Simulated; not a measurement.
Reactions of AlH5SSn, SMILES `[AlH2][S][SnH3]`.

Gas-phase electronic energies from the program, PBE0-D4/def2-TZVP geometries. CCSD(T)/CBS adds triple-zeta CCSD(T) − MP2 to the extrapolated MP2 energy (def2 sets, frozen cores). This one scheme is used for every species. Double bonds are as drawn, so ΔE can hold a change between cis and trans. DFT in def2-TZVPP. Elements past krypton have def2 core potentials. For Ge, Sn outer-core shells are correlated without core-valence functions, which leaves a few kJ/mol of doubt a bond. Scalar relativity is left out up to krypton. One conformer a species, not always the lowest.

```json
{"reaction": "`[AlH2][S][SnH3]` + H–F → `[F][SnH3]` + `[AlH2][SH]`", "ωB97X-V (eV)": "0.04", "PBE-D4 (eV)": "0.13", "HF/CBS(def2) (eV)": "-0.06", "CCSD(T)/CBS(def2) (eV)": "0.21"}
{"reaction": "`[AlH2][S][SnH3]` + H₂S → `[SH][SnH3]` + `[AlH2][SH]`", "ωB97X-V (eV)": "0.08", "PBE-D4 (eV)": "0.07", "HF/CBS(def2) (eV)": "0.05", "CCSD(T)/CBS(def2) (eV)": "0.12"}
{"reaction": "`[AlH2][S][SnH3]` + `F/C=C/[SiH3]` → `F/[C]([AlH2])=C\\[SiH3]` + `[SH][SnH3]`", "ωB97X-V (eV)": "1.28", "PBE-D4 (eV)": "1.27", "HF/CBS(def2) (eV)": "1.35", "CCSD(T)/CBS(def2) (eV)": "1.33"}
{"reaction": "`[AlH2][S][SnH3]` + `CN1C[SiH2]1` → `[AlH2][N]1C[SiH2]1` + `C[S][SnH3]`", "ωB97X-V (eV)": "0.06", "PBE-D4 (eV)": "0.09", "HF/CBS(def2) (eV)": "0.03", "CCSD(T)/CBS(def2) (eV)": "0.05"}
{"reaction": "`[AlH2][S][SnH3]` + `OC=S` → `[AlH2][O]C=S` + `[SH][SnH3]`", "ωB97X-V (eV)": "-0.10", "PBE-D4 (eV)": "0.01", "HF/CBS(def2) (eV)": "-0.26", "CCSD(T)/CBS(def2) (eV)": "-0.07"}
{"reaction": "`[AlH2][S][SnH3]` + `CC[NH][AlH2]` → `CC[NH][SnH3]` + `[AlH2][S][AlH2]`", "ωB97X-V (eV)": "0.56", "PBE-D4 (eV)": "0.58", "HF/CBS(def2) (eV)": "0.59", "CCSD(T)/CBS(def2) (eV)": "0.56"}
{"reaction": "`[AlH2][S][SnH3]` + `CCN` → `CC[NH][SnH3]` + `[AlH2][SH]`", "ωB97X-V (eV)": "0.80", "PBE-D4 (eV)": "0.83", "HF/CBS(def2) (eV)": "0.87", "CCSD(T)/CBS(def2) (eV)": "0.81"}
{"reaction": "`[AlH2][S][SnH3]` + `[SiH3][CH]1[O][GeH2]1` → `[SnH3][CH]1[O][GeH2]1` + `[AlH2][S][SiH3]`", "ωB97X-V (eV)": "0.27", "PBE-D4 (eV)": "0.25", "HF/CBS(def2) (eV)": "0.36", "CCSD(T)/CBS(def2) (eV)": "0.27"}
{"reaction": "`[AlH2][S][SnH3]` + `NCF` → `FC[NH][SnH3]` + `[AlH2][SH]`", "ωB97X-V (eV)": "0.76", "PBE-D4 (eV)": "0.80", "HF/CBS(def2) (eV)": "0.83", "CCSD(T)/CBS(def2) (eV)": "0.79"}
{"reaction": "`[AlH2][S][SnH3]` + `C[Si](N)(O)[SiH3]` → `N[Si](O)([AlH2])[SiH3]` + `C[S][SnH3]`", "ωB97X-V (eV)": "2.11", "PBE-D4 (eV)": "1.95", "HF/CBS(def2) (eV)": "2.24", "CCSD(T)/CBS(def2) (eV)": "2.17"}
```

Largest T1 diagnostic: 0.018, for `[AlH2][O]C=S`.

Wall times of runs on species here (2 to 14 atoms): PBE-D4/def2-TZVPP single point (24 runs), 0.2 to 4.3 s each on 2 to 4 threads, plus one NVIDIA H100 GPU for one of the runs; wB97X-V/def2-TZVPP single point (24 runs), 0.4 to 14 s each on 2 to 4 threads, plus one NVIDIA H100 GPU for one of the runs; PBE0-D4/def2-TZVP relaxation (24 runs), 0.6 to 62 s each on 2 to 4 threads, plus one NVIDIA H100 GPU for one of the runs; PBE0-D4/def2-TZVP vibrational analysis (18 runs), 1.2 s to 3.7 min each on 2 to 4 threads. They ran on various AMD EPYC, Arm Neoverse and Intel Xeon processors (where recorded). Some hosts and some GPUs were shared, and the program was a development build.
